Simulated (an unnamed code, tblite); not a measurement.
Forces on GaCl2Me (CH₃Cl₂Ga) at its r2SCAN-D4/def2-SVP geometry. The state is a singlet with charge 0.

The xTB rows come from tblite. HSE06 is defined as in plane-wave codes, on full-range PBE exchange.

GFN1-xTB (tblite), largest force 0.70 eV/Å:

```xyz
7
positions Å, forces eV/Å
Ga    0.002    0.203   -0.910   -0.002    0.153   -0.687
Cl   -1.334   -0.721   -2.315   -0.001    0.001   -0.001
Cl    1.307    1.665   -1.789    0.000    0.002   -0.001
C     0.014   -0.230    0.980   -0.021   -0.090    0.471
H    -0.758    0.372    1.484    0.184   -0.169    0.033
H     0.991    0.006    1.422   -0.265   -0.140    0.051
H    -0.223   -1.294    1.127    0.105    0.243    0.135
```

GFN2-xTB (tblite), largest force 1.92 eV/Å:

```
Ga 0.006 0.417 -1.870
Cl 0.314 0.215 0.345
Cl -0.308 -0.347 0.220
C -0.017 -0.271 1.268
H 0.170 -0.162 0.007
H -0.215 -0.068 -0.021
H 0.049 0.216 0.051
```

HSE06-D4/def2-TZVP (unnamed code), largest force 0.35 eV/Å:

```
Ga 0.008 0.040 -0.203
Cl 0.085 0.061 0.087
Cl -0.084 -0.092 0.051
C -0.007 -0.071 0.342
H 0.207 -0.167 -0.117
H -0.274 -0.067 -0.122
H 0.066 0.296 -0.037
```

Wall-clock with 7 atoms in the input: unnamed code, 3.3 s on 4 threads, on Arm Neoverse V2. Time covers all that its run computed. The hosts were shared with other jobs. The unnamed code was a development build.
